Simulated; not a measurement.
Results of a calculation; reference values are marked as such.
Ionisation ladder of fermium, from Fm I to Fm III. Each ion is in the ground configuration listed by NIST, and IE = E(next ion) - E(this ion). Level of theory: scalar-relativistic Kohn-Sham, PBEsol, spin-polarised, spherical densities, point nucleus; open shells are filled with parallel spins first (spin-orbit coupling, left out, can overturn this in heavy ions) (a radial shooting solver on a logarithmic mesh with Libxc functionals).

species  configuration  E (hartree)  IE, Delta-SCF (eV)  -e(HOMO) (eV)     HOMO  <r> HOMO (bohr)  IE, NIST (eV)       kind  error (eV)
Fm I     [Rn] 5f12 7s2  -34725.6031               6.473          4.036  7s down             3.85            6.5  semi-emp.      -0.027
Fm II    [Rn] 5f12 7s1  -34725.3652              12.816          9.984    7s up             3.44           12.4  semi-emp.      +0.416
Fm III       [Rn] 5f12  -34724.8942              26.419         19.114  5f down             1.11           23.2  semi-emp.      +3.219

Reference values: NIST Atomic Spectra Database (exp. = measured, semi-emp. = semi-empirical, theory = theoretical value adopted there). The ionisation energy per charge of the ion left behind rises most, in proportion, at Fm III ([Rn] 5f12), from 6.408 to 8.806 eV. Against the entries that are not theoretical the mean signed error is +5.6 % and the largest +13.9 %. Open shells are spherical and high-spin; term and fine-structure splittings are not resolved. Spin-orbit splitting is averaged out at the scalar-relativistic level.

Timing: 4 timed runs behind this took 0.42 to 5.1 s of wall time each, on one thread (processor not recorded).
